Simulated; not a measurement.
The numbers below are computed, except where a source is named.
Tc16+, configuration [Ar] 3d9 (the NIST ground configuration).

Code: a radial shooting solver on a logarithmic mesh with Libxc functionals. Model: Dirac Kohn-Sham, PBE, spin-unpolarised, spherical densities, finite nucleus; open shells fill j = l - 1/2 first; Fermi nuclear charge, rms radius 4.4112 fm.

Energy parts (Ry):
| part | energy |
|---|---|
| total | -8366.29982 |
| kinetic | 8697.09224 |
| electron-nucleus | -19383.55125 |
| Hartree | 2551.19833 |
| exchange-correlation | -231.03914 |

Orbitals (lengths in bohr, moments of r in powers of bohr; <r^-3> diverges for s and p1/2):
orbital  occ.  eigenvalue (Ry)  <1/r>  <r^-3>      <r>      <r^4>
1s1/2       2        -1563.742  44.71       -  0.03428  6.517e-06
2s1/2       2        -248.7271  10.22       -   0.1490   0.001186
2p1/2       2        -231.8301  10.19       -   0.1269  0.0007837
2p3/2       4        -223.1102  9.681    2602   0.1315  0.0008818
3s1/2       2        -66.18067  3.585       -   0.4069    0.05447
3p1/2       2        -59.68826  3.495       -   0.3987    0.05419
3p3/2       4        -58.15119  3.374   465.5   0.4083    0.05924
3d3/2       4        -46.78789  3.214   70.38   0.3789    0.05296
3d5/2       5        -46.48215  3.183   67.01   0.3820    0.05441

The highest occupied level is 3d5/2 at -632.42 eV. The density falls to 0.001 e/bohr^3 at r = 1.29 bohr. Summed over all electrons, <r^2> = 3.245 bohr^2, which gives a Langevin (diamagnetic) susceptibility term of -2.57 x 10^-6 cm^3/mol.

Cost: the run behind this needed 0.07 s of wall time on one thread (processor not recorded).
